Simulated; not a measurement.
**Nudged elastic band run: C3H10SSn**

Input file:

```yaml
crystal:
  periodic: [false, false, false]
  atoms:
    - { symbol: C, position_ang: [-1.654164, 0.663569, 1.782888] }
    - { symbol: S, position_ang: [0.058215, 0.858865, 1.239858] }
    - { symbol: C, position_ang: [0.034925, 0.003753, -0.356789] }
    - { symbol: C, position_ang: [-0.031871, -1.511959, -0.25112] }
    - { symbol: Sn, position_ang: [1.801393, 0.712696, -1.421632] }
    - { symbol: H, position_ang: [-2.353923, 1.130159, 1.072331] }
    - { symbol: H, position_ang: [-1.740304, 1.179409, 2.750109] }
    - { symbol: H, position_ang: [-1.92302, -0.393293, 1.928975] }
    - { symbol: H, position_ang: [-0.816959, 0.394028, -0.940653] }
    - { symbol: H, position_ang: [-0.944775, -1.840582, 0.273524] }
    - { symbol: H, position_ang: [0.828256, -1.912084, 0.307468] }
    - { symbol: H, position_ang: [-0.042372, -1.982079, -1.248198] }
    - { symbol: H, position_ang: [3.145445, 0.702661, -0.360412] }
    - { symbol: H, position_ang: [2.099062, -0.351172, -2.737105] }
    - { symbol: H, position_ang: [1.518491, 2.295226, -2.010046] }
basis:
  gaussian: { orbitals: def2-SVP }
hamiltonian:
  xc: pbe0
  dispersion: d4
neb:
  order_check: false
  images: 7
  f_tol: 0.03
  max_iterations: 37
  final_atoms:
    - { symbol: C, position_ang: [-0.85634612, 0.64979079, 1.84750486] }
    - { symbol: S, position_ang: [-1.46946543, 1.01907957, 0.19157699] }
    - { symbol: C, position_ang: [-0.43360007, -0.05258504, -0.85279705] }
    - { symbol: C, position_ang: [-0.51085199, -1.52973373, -0.50684451] }
    - { symbol: Sn, position_ang: [1.58452804, 0.76225667, -1.00640028] }
    - { symbol: H, position_ang: [-1.09820798, -0.37693556, 2.15872284] }
    - { symbol: H, position_ang: [-1.36748084, 1.34689641, 2.52619258] }
    - { symbol: H, position_ang: [0.2283907, 0.81671156, 1.92931154] }
    - { symbol: H, position_ang: [-0.86433432, 0.11368985, -1.85418804] }
    - { symbol: H, position_ang: [-1.56034959, -1.86666201, -0.46597077] }
    - { symbol: H, position_ang: [-0.05176623, -1.75378815, 0.46878818] }
    - { symbol: H, position_ang: [0.01655951, -2.13665844, -1.26013745] }
    - { symbol: H, position_ang: [2.19526983, 1.14302065, 0.5504855] }
    - { symbol: H, position_ang: [2.64835375, -0.37282273, -1.7431846] }
    - { symbol: H, position_ang: [1.51769975, 2.18693716, -1.95386177] }
  initial_path:
    images:
      - { positions_ang: [[-1.654164, 0.663569, 1.782888], [0.058215, 0.858865, 1.239858], [0.034925, 0.003753, -0.356789], [-0.031871, -1.511959, -0.25112], [1.801393, 0.712696, -1.421632], [-2.353923, 1.130159, 1.072331], [-1.740304, 1.179409, 2.750109], [-1.92302, -0.393293, 1.928975], [-0.816959, 0.394028, -0.940653], [-0.944775, -1.840582, 0.273524], [0.828256, -1.912084, 0.307468], [-0.042372, -1.982079, -1.248198], [3.145445, 0.702661, -0.360412], [2.099062, -0.351172, -2.737105], [1.518491, 2.295226, -2.010046]] }
      - { positions_ang: [[-1.58722523, 0.58059849, 1.77511594], [-0.04937499, 1.0038015, 1.13113301], [-0.01325545, 0.07567604, -0.42160485], [-0.07130863, -1.42132119, -0.2175584], [1.81132448, 0.68230092, -1.41998511], [-2.36381373, 0.87938632, 1.09959394], [-1.73276377, 1.09422574, 2.73860183], [-1.67138919, -0.442188, 1.93654748], [-0.8285816, 0.4257925, -1.04768842], [-1.03055838, -1.71478785, 0.27555567], [0.73630694, -1.77546631, 0.40271468], [-0.04820591, -1.94440018, -1.17702525], [3.10474382, 0.60354245, -0.31718757], [2.08895403, -0.38097469, -2.73771596], [1.63354657, 2.28301126, -1.99129898]] }
      - { positions_ang: [[-1.52028646, 0.49762799, 1.76734387], [-0.15696499, 1.148738, 1.02240802], [-0.0614359, 0.14759907, -0.48642069], [-0.11074625, -1.33068339, -0.1839968], [1.82125596, 0.65190583, -1.41833823], [-2.37370445, 0.62861365, 1.12685688], [-1.72522354, 1.00904249, 2.72709466], [-1.41975837, -0.491083, 1.94411995], [-0.84020419, 0.457557, -1.15472384], [-1.11634175, -1.5889937, 0.27758734], [0.64435789, -1.63884863, 0.49796136], [-0.05403982, -1.90672135, -1.10585249], [3.06404265, 0.5044239, -0.27396314], [2.07884607, -0.41077737, -2.73832691], [1.74860215, 2.27079651, -1.97255196]] }
      - { positions_ang: [[-1.45334768, 0.41465748, 1.75957181], [-0.26455498, 1.29367451, 0.91368302], [-0.10961634, 0.21952211, -0.55123654], [-0.15018388, -1.24004558, -0.15043521], [1.83118744, 0.62151075, -1.41669134], [-2.38359518, 0.37784097, 1.15411982], [-1.7176833, 0.92385923, 2.71558749], [-1.16812756, -0.539978, 1.95169243], [-0.85182679, 0.4893215, -1.26175926], [-1.20212513, -1.46319955, 0.27961901], [0.55240883, -1.50223094, 0.59320804], [-0.05987372, -1.86904253, -1.03467974], [3.02334147, 0.40530535, -0.23073872], [2.0687381, -0.44058006, -2.73893787], [1.86365772, 2.25858177, -1.95380494]] }
      - { positions_ang: [[-1.38640891, 0.33168697, 1.75179974], [-0.37214497, 1.43861101, 0.80495803], [-0.15779679, 0.29144515, -0.61605238], [-0.1896215, -1.14940778, -0.11687361], [1.84111891, 0.59111567, -1.41504446], [-2.39348591, 0.1270683, 1.18138276], [-1.71014307, 0.83867597, 2.70408032], [-0.91649675, -0.588873, 1.9592649], [-0.86344939, 0.521086, -1.36879469], [-1.2879085, -1.3374054, 0.28165068], [0.46045978, -1.36561326, 0.68845471], [-0.06570763, -1.83136371, -0.96350699], [2.9826403, 0.30618681, -0.18751429], [2.05863014, -0.47038275, -2.73954882], [1.97871329, 2.24636703, -1.93505792]] }
      - { positions_ang: [[-1.25389322, 0.41121293, 1.77572602], [-0.64647509, 1.33372815, 0.65161277], [-0.22674761, 0.2054376, -0.67523855], [-0.26992913, -1.24448927, -0.21436633], [1.7769712, 0.63390092, -1.31288341], [-2.06966643, 0.00106733, 1.42571778], [-1.62447751, 0.96573108, 2.65960839], [-0.63027489, -0.23747686, 1.95177656], [-0.86367062, 0.41923696, -1.49014302], [-1.35601877, -1.46971955, 0.09474532], [0.33240327, -1.46265698, 0.63353808], [-0.04514085, -1.90768739, -1.0376646], [2.78579768, 0.51539527, -0.00301434], [2.20606104, -0.44599274, -2.49045777], [1.86345991, 2.23150956, -1.93975888]] }
      - { positions_ang: [[-1.12137752, 0.49073888, 1.7996523], [-0.9208052, 1.22884529, 0.49826751], [-0.29569843, 0.11943005, -0.73442472], [-0.35023675, -1.33957075, -0.31185906], [1.71282348, 0.67668617, -1.21072237], [-1.74584694, -0.12493363, 1.6700528], [-1.53881195, 1.09278619, 2.61513645], [-0.34405302, 0.11391928, 1.94428822], [-0.86389185, 0.31738792, -1.61149136], [-1.42412905, -1.6020337, -0.09216005], [0.20434677, -1.5597007, 0.57862145], [-0.02457406, -1.98401107, -1.11182222], [2.58895506, 0.72460373, 0.18148561], [2.35349195, -0.42160274, -2.24136671], [1.74820652, 2.21665209, -1.94445985]] }
      - { positions_ang: [[-0.98886182, 0.57026483, 1.82357858], [-1.19513532, 1.12396243, 0.34492225], [-0.36464925, 0.03342251, -0.79361089], [-0.43054437, -1.43465224, -0.40935179], [1.64867576, 0.71947142, -1.10856133], [-1.42202746, -0.2509346, 1.91438782], [-1.4531464, 1.2198413, 2.57066452], [-0.05783116, 0.46531542, 1.93679988], [-0.86411309, 0.21553889, -1.7328397], [-1.49223932, -1.73434786, -0.27906541], [0.07629027, -1.65674443, 0.52370481], [-0.00400728, -2.06033476, -1.18597983], [2.39211245, 0.93381219, 0.36598555], [2.50092285, -0.39721274, -1.99227565], [1.63295314, 2.20179462, -1.94916081]] }
      - { positions_ang: [[-0.85634612, 0.64979079, 1.84750486], [-1.46946543, 1.01907957, 0.19157699], [-0.43360007, -0.05258504, -0.85279705], [-0.51085199, -1.52973373, -0.50684451], [1.58452804, 0.76225667, -1.00640028], [-1.09820798, -0.37693556, 2.15872284], [-1.36748084, 1.34689641, 2.52619258], [0.2283907, 0.81671156, 1.92931154], [-0.86433432, 0.11368985, -1.85418804], [-1.56034959, -1.86666201, -0.46597077], [-0.05176623, -1.75378815, 0.46878818], [0.01655951, -2.13665844, -1.26013745], [2.19526983, 1.14302065, 0.5504855], [2.64835375, -0.37282273, -1.7431846], [1.51769975, 2.18693716, -1.95386177]] }
```

Command:

```bash
$ dft run input.yaml --threads 2 --pin off --max-ram 3072MiB --backend cpu --events-out ev --progress --plain --runs-dir out
```

Output, in part (warnings, iteration lines, the closing report on the highest movable image, with atoms numbered from 0):

```
NEB end point (image 0): max|allowed force component| = 9.837e-3 eV/Å (the criterion of neb.relax_end_points is 1.000e-2)
NEB end point (image 8): max|allowed force component| = 2.065e-3 eV/Å (the criterion of neb.relax_end_points is 1.000e-2)
NEB iter   1: max|band force component| = 1.260e1 eV/Å  barrier→ = 4.8592 eV  barrier← = 4.8559 eV  Δτ_max = 0.2000 Å  (227 SCF iters)
NEB iter   2: max|band force component| = 5.038e0 eV/Å  barrier→ = 0.9200 eV  barrier← = 0.9167 eV  Δτ_max = 0.2000 Å  (198 SCF iters)
NEB iter   3: max|band force component| = 2.042e0 eV/Å  barrier→ = 0.2758 eV  barrier← = 0.2726 eV  Δτ_max = 0.1979 Å  (200 SCF iters)
NEB iter   4: max|band force component| = 6.025e-1 eV/Å  barrier→ = 0.1827 eV  barrier← = 0.1794 eV  Δτ_max = 0.0748 Å  (199 SCF iters)
NEB iter   5: max|band force component| = 2.659e-1 eV/Å  barrier→ = 0.1703 eV  barrier← = 0.1670 eV  CI = image 4  Δτ_max = 0.1796 Å  (202 SCF iters)
NEB iter   6: max|band force component| = 1.928e-1 eV/Å  barrier→ = 0.1761 eV  barrier← = 0.1728 eV  CI = image 4  Δτ_max = 0.0240 Å  (199 SCF iters)
NEB iter   7: max|band force component| = 1.174e-1 eV/Å  barrier→ = 0.1743 eV  barrier← = 0.1710 eV  CI = image 4  Δτ_max = 0.0442 Å  (178 SCF iters)
NEB iter   8: max|band force component| = 3.860e-2 eV/Å  barrier→ = 0.1730 eV  barrier← = 0.1697 eV  CI = image 4  Δτ_max = 0.0520 Å  (189 SCF iters)
NEB iter   9: max|band force component| = 5.342e-2 eV/Å  barrier→ = 0.1722 eV  barrier← = 0.1689 eV  CI = image 4  Δτ_max = 0.0261 Å  (176 SCF iters)
NEB iter  10: max|band force component| = 4.510e-2 eV/Å  barrier→ = 0.1718 eV  barrier← = 0.1685 eV  CI = image 4  Δτ_max = 0.0261 Å  (179 SCF iters)
NEB iter  11: max|band force component| = 4.961e-2 eV/Å  barrier→ = 0.1715 eV  barrier← = 0.1682 eV  CI = image 4  Δτ_max = 0.0130 Å  (172 SCF iters)
NEB iter  12: max|band force component| = 3.610e-2 eV/Å  barrier→ = 0.1713 eV  barrier← = 0.1680 eV  CI = image 4  Δτ_max = 0.0130 Å  (158 SCF iters)
NEB iter  13: max|band force component| = 2.304e-2 eV/Å  barrier→ = 0.1711 eV  barrier← = 0.1678 eV  CI = image 4  Δτ_max = 0.0000 Å  (344 SCF iters)
Total energy: -19926.78812704 eV, -732.2959568064 hartree
Atom 0 at    -1.272923     0.469346     1.920445 Å, force     0.009499     0.007416    -0.020975 eV/Å
Atom 1 at    -0.716995     1.427401     0.494611 Å, force    -0.000345    -0.005222     0.010996 eV/Å
Atom 2 at    -0.229697     0.176296    -0.765648 Å, force    -0.006134     0.017729    -0.017094 eV/Å
Atom 3 at    -0.396688    -1.277962    -0.361676 Å, force     0.008682    -0.021363     0.007364 eV/Å
Atom 4 at     1.834970     0.632403    -1.288571 Å, force    -0.000929     0.004678     0.002246 eV/Å
Atom 5 at    -2.160494    -0.140413     1.701894 Å, force    -0.007320    -0.003459     0.005139 eV/Å
Atom 6 at    -1.550588     1.223599     2.670547 Å, force     0.000772     0.001217     0.006425 eV/Å
Atom 7 at    -0.479154    -0.160609     2.345742 Å, force    -0.001393     0.002539     0.001352 eV/Å
Atom 8 at    -0.856905     0.379216    -1.647752 Å, force     0.004110    -0.005024     0.002962 eV/Å
Atom 9 at    -1.441521    -1.519039    -0.108325 Å, force    -0.005250    -0.000287     0.003697 eV/Å
Atom 10 at     0.230302    -1.552784     0.500280 Å, force    -0.002149     0.001705    -0.002160 eV/Å
Atom 11 at    -0.108175    -1.935309    -1.197667 Å, force    -0.002009     0.001707    -0.001345 eV/Å
Atom 12 at     2.800999     0.249913     0.074744 Å, force    -0.000306    -0.001471    -0.000329 eV/Å
Atom 13 at     2.344318    -0.316687    -2.633988 Å, force     0.001567     0.000574    -0.001049 eV/Å
Atom 14 at     1.980949     2.293826    -1.675438 Å, force     0.001205    -0.000740     0.002771 eV/Å
Dipole moment:    -0.168246    -0.362869     0.098444 e Å
```

It converged. A vibrational analysis at the climbing image gives one clearly imaginary mode, 95i cm⁻¹: a first-order saddle point.

Final band (atoms are numbered from 1 in the order of the input):

| image | path coordinate (Å) | energy (eV) | dihedral C1–S2–C3–C4 (°) |
| --- | --- | --- | --- |
| 0 | 0.00 | 0.000 | -74 |
| 1 | 0.84 | 0.013 | -61 |
| 2 | 1.68 | 0.057 | -44 |
| 3 | 2.52 | 0.129 | -24 |
| 4 | 3.35 | 0.171 | 0 |
| 5 | 4.03 | 0.139 | 20 |
| 6 | 4.70 | 0.072 | 37 |
| 7 | 5.37 | 0.018 | 50 |
| 8 | 6.05 | 0.003 | 57 |

Time of the run: 9.7 min on 2 threads of Arm Neoverse V1, with other jobs on the host, peak memory 0.43 GiB.
